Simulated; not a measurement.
Q: All-electron atom: Rn9+ in [Xe] 4f14 5d9. Calculated with a radial shooting solver on a logarithmic mesh with Libxc functionals: Dirac Kohn-Sham, LDA (Slater exchange, Perdew-Wang correlation), spin-unpolarised, spherical densities, finite nucleus; open shells are shared between the two j in proportion to 2j + 1; Fermi nuclear charge, rms radius 5.6915 fm. Some entries of the table are withheld. Estimate them.

| orbital | occ. | eigenvalue (Ry) | <1/r> (bohr^-1) | <r^2> (bohr^2) |
|---|---|---|---|---|
| 1s1/2 | 2 | -7233.130 | 109.1 | 0.0003158 |
| 2s1/2 | 2 | -1323.897 | 27.22 | 0.004703 |
| 2p1/2 | 2 | -1275.254 | (1) | 0.003280 |
| 2p3/2 | 4 | -1073.300 | (2) | 0.004454 |
| 3s1/2 | 2 | -331.7626 | 9.959 | 0.03043 |
| 3p1/2 | 2 | -309.4623 | 9.879 | 0.02749 |
| 3p3/2 | 4 | -263.7907 | 8.270 | 0.03373 |
| 3d3/2 | 4 | -227.1645 | 8.175 | 0.02554 |
| 3d5/2 | 6 | -217.5924 | 7.829 | 0.02722 |
| 4s1/2 | 2 | -86.18061 | 4.254 | 0.1438 |
| 4p1/2 | 2 | -76.31891 | 4.148 | (3) |
| 4p3/2 | 4 | -64.80972 | 3.590 | (4) |
| 4d3/2 | 4 | (5) | 3.403 | 0.1775 |
| 4d5/2 | 6 | (6) | 3.281 | 0.1874 |
| 4f5/2 | 6 | -25.58632 | 2.980 | 0.1925 |
| 4f7/2 | 8 | -25.06618 | 2.935 | 0.1979 |
| 5s1/2 | 2 | -23.97547 | 1.840 | 0.6520 |
| 5p1/2 | 2 | -20.35003 | 1.729 | 0.7217 |
| 5p3/2 | 4 | -17.85250 | 1.530 | 0.8689 |
| 5d3/2 | 3.6 | -12.52353 | 1.311 | 1.142 |
| 5d5/2 | 5.4 | -12.15764 | 1.271 | 1.202 |

A: 
(1) 2p1/2 <1/r> (bohr^-1): 27.19
(2) 2p3/2 <1/r> (bohr^-1): 21.08
(3) 4p1/2 <r^2> (bohr^2): 0.1446
(4) 4p3/2 <r^2> (bohr^2): 0.1743
(5) 4d3/2 eigenvalue (Ry): -48.73891
(6) 4d5/2 eigenvalue (Ry): -46.59206

The calculation behind this took 0.14 s of wall time on one thread (processor not recorded).
